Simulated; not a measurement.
An input meant for N-butylpyridinium, `CCCC[n+]1ccccc1` (charge 1, singlet; scaled by 1.12).

```yaml
crystal:
  periodic: [false, false, false]
  atoms:
    - {symbol: C, position_ang: [-4.137520, 0.730215, 0.806026]}
    - {symbol: C, position_ang: [-3.056964, -0.260742, -0.079376]}
    - {symbol: C, position_ang: [-1.411338, 0.151278, 0.191557]}
    - {symbol: C, position_ang: [-0.346352, -0.849586, -0.705229]}
    - {symbol: N, position_ang: [1.251709, -0.456406, -0.444253]}
    - {symbol: C, position_ang: [1.916742, 0.603958, -1.311916]}
    - {symbol: C, position_ang: [3.387614, 1.048384, -1.042803]}
    - {symbol: C, position_ang: [4.185260, 0.391978, 0.142500]}
    - {symbol: C, position_ang: [3.478847, -0.698873, 1.027448]}
    - {symbol: C, position_ang: [2.005905, -1.102784, 0.710279]}
    - {symbol: H, position_ang: [-3.943354, 0.635676, 2.029522]}
    - {symbol: H, position_ang: [-5.314685, 0.406238, 0.588826]}
    - {symbol: H, position_ang: [-4.015744, 1.927067, 0.495740]}
    - {symbol: H, position_ang: [-3.234939, -1.456243, 0.222268]}
    - {symbol: H, position_ang: [-3.305625, -0.175668, -1.297090]}
    - {symbol: H, position_ang: [-1.142478, 0.054227, 1.404280]}
    - {symbol: H, position_ang: [-1.214087, 1.341932, -0.117988]}
    - {symbol: H, position_ang: [-0.483562, -2.044118, -0.400218]}
    - {symbol: H, position_ang: [-0.552625, -0.751867, -1.924489]}
    - {symbol: H, position_ang: [1.233005, 1.073193, -2.222138]}
    - {symbol: H, position_ang: [3.897558, 1.903220, -1.767247]}
    - {symbol: H, position_ang: [5.349734, 0.724125, 0.371478]}
    - {symbol: H, position_ang: [4.062003, -1.245727, 1.963654]}
    - {symbol: H, position_ang: [1.390887, -1.949479, 1.359159]}
basis:
  gaussian: {orbitals: def2-mTZVPP, nuclear_model: gaussian}
total_charge: 1
magnetization: {spin_polarized: true, initial_magnetization: 6}
hamiltonian: {xc: {name: wPBEh}, pseudopotentials: {relativity: scalar}}
accuracy: high
scf: {lower_state_search: off}
output: {forces: true}
```

```sh
$ dft run in.yaml --threads 4 --pin off --events-out ev --progress --plain --max-ram 9574MiB
```

It prints (some lines left out):

```
Functional definition: wPBEh
6119 factors; integrals over basis functions are off by at most 1.2e-7 eV
175 factors; integrals over basis functions are off by at most 2.3e-9 eV
mean field evaluation 1: about -10996.6617 eV, gradient 6.1e1 eV
mean field evaluation 2: about -10913.6984 eV, gradient 1.2e2 eV
mean field evaluation 4: about -11017.9444 eV, gradient 1.6e1 eV
mean field evaluation 8: about -11019.5046 eV, gradient 1.1e0 eV
mean field evaluation 16: about -11019.5989 eV, gradient 8.4e-3 eV
mean field evaluation 32: about -11019.5989 eV, gradient 2.9e-7 eV
mean field -11019.59886310 eV, -404.9627888665 hartree, gradient 6.7e-8 eV, S^2 12.034157; 0 other end points of the search recorded, 0 dependent functions left out
reference -11019.59886866 eV, -404.9627890707 hartree; 40, 34 occupied and 225, 231 virtual orbitals, 6119 factors
Total energy: -11019.59886866 eV, -404.9627890707 hartree
Relativity: scalar
Atom 0 at    -4.137520     0.730215     0.806026 Å, force     0.156744     0.667114     0.554565 eV/Å
Atom 1 at    -3.056964    -0.260742    -0.079376 Å, force    -0.427484    -1.012774    -0.833692 eV/Å
Atom 2 at    -1.411338     0.151278     0.191557 Å, force     0.027273     1.453614     1.229845 eV/Å
Atom 3 at    -0.346352    -0.849586    -0.705229 Å, force     0.960174    -0.941702    -0.845030 eV/Å
Atom 4 at     1.251709    -0.456406    -0.444253 Å, force    -3.363676    -0.744584    -0.476150 eV/Å
Atom 5 at     1.916742     0.603958    -1.311916 Å, force    -1.831451     1.274635    -2.363821 eV/Å
Atom 6 at     3.387614     1.048384    -1.042803 Å, force     1.412764     1.714421    -1.294294 eV/Å
Atom 7 at     4.185260     0.391978     0.142500 Å, force     2.626386     0.765240     0.530451 eV/Å
Atom 8 at     3.478847    -0.698873     1.027448 Å, force     1.551157    -0.922929     1.831183 eV/Å
Atom 9 at     2.005905    -1.102784     0.710279 Å, force    -1.651540    -2.191599     1.741794 eV/Å
Atom 10 at    -3.943354     0.635676     2.029522 Å, force    -0.460260     0.174544    -3.452151 eV/Å
Atom 11 at    -5.314685     0.406238     0.588826 Å, force     3.312756     0.639758     0.382194 eV/Å
Atom 12 at    -4.015744     1.927067     0.495740 Å, force    -0.260453    -3.388715     0.780002 eV/Å
Atom 13 at    -3.234939    -1.456243     0.222268 Å, force     0.556085     3.369274    -0.711390 eV/Å
Atom 14 at    -3.305625    -0.175668    -1.297090 Å, force     0.747559    -0.100503     3.405535 eV/Å
Atom 15 at    -1.142478     0.054227     1.404280 Å, force    -0.710824     0.127152    -3.432395 eV/Å
Atom 16 at    -1.214087     1.341932    -0.117988 Å, force    -0.514161    -3.392692     0.727528 eV/Å
Atom 17 at    -0.483562    -2.044118    -0.400218 Å, force     0.574057     3.373936    -0.545222 eV/Å
Atom 18 at    -0.552625    -0.751867    -1.924489 Å, force     0.752359     0.042558     3.383795 eV/Å
Atom 19 at     1.233005     1.073193    -2.222138 Å, force     1.916479    -1.539869     2.828147 eV/Å
Atom 20 at     3.897558     1.903220    -1.767247 Å, force    -1.651317    -2.569202     2.169795 eV/Å
Atom 21 at     5.349734     0.724125     0.371478 Å, force    -3.551919    -1.036354    -0.717935 eV/Å
Atom 22 at     4.062003    -1.245727     1.963654 Å, force    -1.870570     1.630925    -2.806518 eV/Å
Atom 23 at     1.390887    -1.949479     1.359159 Å, force     1.699862     2.607751    -2.086236 eV/Å
Dipole moment:    -0.184501    -0.179582    -0.144066 e Å
Checks for a lower state left out: stability, starts, cluster_reference, orbital_swaps, neighbouring_geometries, increment
```

In this input the spin is set far too high (6 unpaired electrons typed, 0 in the singlet as meant). Self-consistency was reached. The result belongs to that input, not to the species as meant.

Run time: the calculation behind this (24 atoms in its input) took 52 s (wall time) on 4 threads of Arm Neoverse V1. The host was shared with other jobs. The program was a development build.
